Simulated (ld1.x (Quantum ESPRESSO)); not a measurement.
**Building the PAW potential for dysprosium (Dy) (revPBE, scalar-relativistic).**

Input for ld1.x (Quantum ESPRESSO) 7.5:

```
&input
   title='Dy', zed=66., rel=1, dft='REVPBE', iswitch=3,
   config='[Xe] 4f9 5d1 6s2 6p0',
   nld=4, rlderiv=2.75, eminld=-6.0, emaxld=5.0, deld=0.02
 /
 &inputp
   pseudotype=3, lpaw=.true., tm=.true., lloc=-1, rcloc=1.80,
   nlcc=.true., new_core_ps=.true., rcore=0.55,
   which_augfun='BESSEL', rmatch_augfun=0.65,
   file_pseudopw='Dy.UPF', file_wfcaegen='ae.wfc', file_wfcncgen='nc.wfc', file_beta='beta', file_chi='chi', file_wfcusgen='us.wfc'
 /
8
5S  1  0   2.00   0.00  1.90  2.25  0.0
6S  2  0   2.00   0.00  1.90  2.25  0.0
5P  2  1   6.00   0.00  2.00  2.55  0.0
6P  3  1   0.00   0.00  2.00  2.55  0.0
5D  3  2   1.00   0.00  1.85  2.35  0.0
5D  3  2   0.00   0.70  1.85  2.35  0.0
4F  4  3   9.00   0.00  0.80  1.00  0.0
4F  4  3   0.00   0.60  0.80  1.00  0.0
 &test
   configts(1)='4f9 5s2 5p6 5d1 6s2 6p0'
 /
```

Command:

```bash
ld1.x < Dy.in > Dy.out
```

Output (shortened: banner, matrices, multipoles, cross overlaps and the repeated all-electron block are left out):

```
Program LD1 v.7.5
     --------------------------- All-electron run ----------------------------

     Dy
     scalar relativistic calculation

     atomic number is 66.00
     dft =REVPBE   lsd =0 sic =0 latt =0  beta=0.20 tr2=1.0E-14
     Exchange-correlation= REVPBE
                           (   1   4   4   4   0   0   0)
     mesh =1265 r(mesh) = 100.51885 a.u. xmin = -7.00 dx = 0.01250
     1 Ry =  13.60569312 eV, c = 137.03599908

     n l     nl                  e(Ry)          e(Ha)          e(eV)
     1 0     1S 1( 2.00)     -3944.7374     -1972.3687    -53670.8864
     2 0     2S 1( 2.00)      -657.3260      -328.6630     -8943.3761
     2 1     2P 1( 6.00)      -583.2042      -291.6021     -7934.8979
     3 0     3S 1( 2.00)      -146.7750       -73.3875     -1996.9759
     3 1     3P 1( 6.00)      -124.0270       -62.0135     -1687.4730
     4 0     4S 1( 2.00)       -29.4681       -14.7340      -400.9334
     4 1     4P 1( 6.00)       -21.9716       -10.9858      -298.9387
     3 2     3D 1(10.00)       -94.8059       -47.4030     -1289.9001
     5 0     5S 1( 2.00)        -3.8827        -1.9414       -52.8270
     5 1     5P 1( 6.00)        -2.0954        -1.0477       -28.5091
     4 2     4D 1(10.00)       -11.7666        -5.8833      -160.0923
     4 3     4F 1( 9.00)        -0.6740        -0.3370        -9.1707
     5 2     5D 1( 1.00)        -0.1666        -0.0833        -2.2671
     6 0     6S 1( 2.00)        -0.3101        -0.1551        -4.2192
     6 1     6P 1( 0.00)        -0.0971        -0.0485        -1.3206

     final scf error:  6.3E-15 reached in  36 iterations

     Etot =  -24314.806979 Ry,  -12157.403489 Ha, -330819.802097 eV

     Ekin =   26235.656101 Ry,   13117.828050 Ha,  356954.285787 eV
     Encl =  -59475.556802 Ry,  -29737.778401 Ha, -809206.174167 eV
     Eh   =    9450.959635 Ry,    4725.479817 Ha,  128586.856511 eV
     Exc  =    -525.865912 Ry,    -262.932956 Ha,   -7154.770228 eV

     normalization and overlap integrals

     s(1S/1S) =  1.000000  <r> =   0.0211  <r2> =    0.0006  r(max) =   0.0134
     s(2S/2S) =  1.000000  <r> =   0.0898  <r2> =    0.0095  r(max) =   0.0760
     s(2P/2P) =  1.000000  <r> =   0.0795  <r2> =    0.0077  r(max) =   0.0614
     s(3S/3S) =  1.000000  <r> =   0.2345  <r2> =    0.0628  r(max) =   0.2145
     s(3P/3P) =  1.000000  <r> =   0.2334  <r2> =    0.0631  r(max) =   0.2118
     s(4S/4S) =  1.000000  <r> =   0.5293  <r2> =    0.3162  r(max) =   0.4955
     s(4P/4P) =  1.000000  <r> =   0.5607  <r2> =    0.3576  r(max) =   0.5145
     s(3D/3D) =  1.000000  <r> =   0.2121  <r2> =    0.0528  r(max) =   0.1734
     s(5S/5S) =  1.000000  <r> =   1.2822  <r2> =    1.8498  r(max) =   1.1449
     s(5P/5P) =  1.000000  <r> =   1.5075  <r2> =    2.5853  r(max) =   1.2974
     s(4D/4D) =  1.000000  <r> =   0.6075  <r2> =    0.4282  r(max) =   0.5341
     s(4F/4F) =  1.000000  <r> =   0.8175  <r2> =    0.8836  r(max) =   0.5341
     s(5D/5D) =  1.000000  <r> =   2.8607  <r2> =   10.2904  r(max) =   1.9114
     s(6S/6S) =  1.000000  <r> =   3.8998  <r2> =   17.3209  r(max) =   3.3130
     s(6P/6P) =  1.000000  <r> =   5.6448  <r2> =   37.0683  r(max) =   4.4720

     ------------------------ End of All-electron run ------------------------

     --------------------- Generating PAW atomic setup --------------------

      Generating local potential from pseudized AE potential:
      Matching radius rcloc =   1.8000

      Local pseudo, rcloc= 1.796 Estimated cut-off energy=     7.78 Ry

      Computing core charge for nlcc:

       r > 0.55 : true rho core
      Core charge pseudized with two Bessel functions
      Integrated core pseudo-charge :  22.67
      Wfc-us  5S rcutus= 2.249  Estimated cut-off energy=    11.17 Ry
      Wfc-us  6S rcutus= 2.249  Estimated cut-off energy=    22.68 Ry
      Wfc-us  5P rcutus= 2.548  Estimated cut-off energy=    13.30 Ry
      Wfc-us  6P rcutus= 2.548  Estimated cut-off energy=    24.80 Ry
      Wfc-us  5D rcutus= 2.364  Estimated cut-off energy=    20.19 Ry
      Wfc-us  5D rcutus= 2.364  Estimated cut-off energy=    23.53 Ry
      Wfc-us  4F rcutus= 1.010  Estimated cut-off energy=   154.23 Ry
      Wfc-us  4F rcutus= 1.010  Estimated cut-off energy=   164.45 Ry

     Required augmentation: BESSEL   radius:    0.650000
     Suggested rho cutoff for augmentation: 363.27 Ry

     Estimated PAW energy = -777.104576 Ryd

     ------------------- End of pseudopotential generation -------------------

     Computing logarithmic derivative in   2.76382
     Computing logarithmic derivative in   2.76382
     Computing the partial wave expansion
     R is outside the sphere for l=    0 j= 0.00
     R is outside the sphere for l=    0 j= 0.00
     R is outside the sphere for l=    1 j= 0.00
     R is outside the sphere for l=    1 j= 0.00
     R is outside the sphere for l=    2 j= 0.00
     R is outside the sphere for l=    2 j= 0.00
     R is outside the sphere for l=    3 j= 0.00
     R is outside the sphere for l=    3 j= 0.00

     ---------------------- Testing the pseudopotential ----------------------

     Dy
     scalar relativistic calculation

     atomic number is 66.00   valence charge is 20.00
     dft = SLA  PW   REVX PBC   lsd =0 sic =0 latt =0  beta=0.20 tr2=1.0E-14
     mesh =1265 r(mesh) = 100.51885 xmin = -7.00 dx = 0.01250

     n l     nl             e AE (Ry)        e PS (Ry)    De AE-PS (Ry)
     4 3     4F   1( 9.00)       -0.67403       -0.67404        0.00001
     1 0     5S   1( 2.00)       -3.88272       -3.88270       -0.00001
     2 1     5P   1( 6.00)       -2.09538       -2.09538        0.00000
     3 2     5D   1( 1.00)       -0.16663       -0.16663       -0.00000
     2 0     6S   1( 2.00)       -0.31011       -0.31010       -0.00001
     3 1     6P   1( 0.00)       -0.09706       -0.09706       -0.00000

     eps = 4.2E-15  iter = 15

     Etot =  -24314.806979 Ry,  -12157.403489 Ha, -330819.802097 eV
     Etotps =  -777.104581 Ry,    -388.552291 Ha,  -10573.046455 eV

     Ekin =     556.099676 Ry,     278.049838 Ha,    7566.121540 eV
     Encl =   -1083.857692 Ry,    -541.928846 Ha,  -14746.635146 eV
     Ehrt =     276.519279 Ry,     138.259639 Ha,    3762.236449 eV
     Ecxc =    -525.865844 Ry,    -262.932922 Ha,   -7154.769297 eV
     (Ecc =     -79.709571 Ry,     -39.854786 Ha,   -1084.503965 eV)

     ---------------------- End of pseudopotential test ----------------------
```

The ghost test of this file was not conclusive. Its overlap operator is not positive definite in a basis up to 400 Ry (lowest eigenvalue p -0.23), so the file is unfit for use: the generalised eigenproblem breaks down once the basis is large enough, and its test numbers describe a broken file.

Generation and configuration tests took about 2.3 s on one core of a shared server CPU.
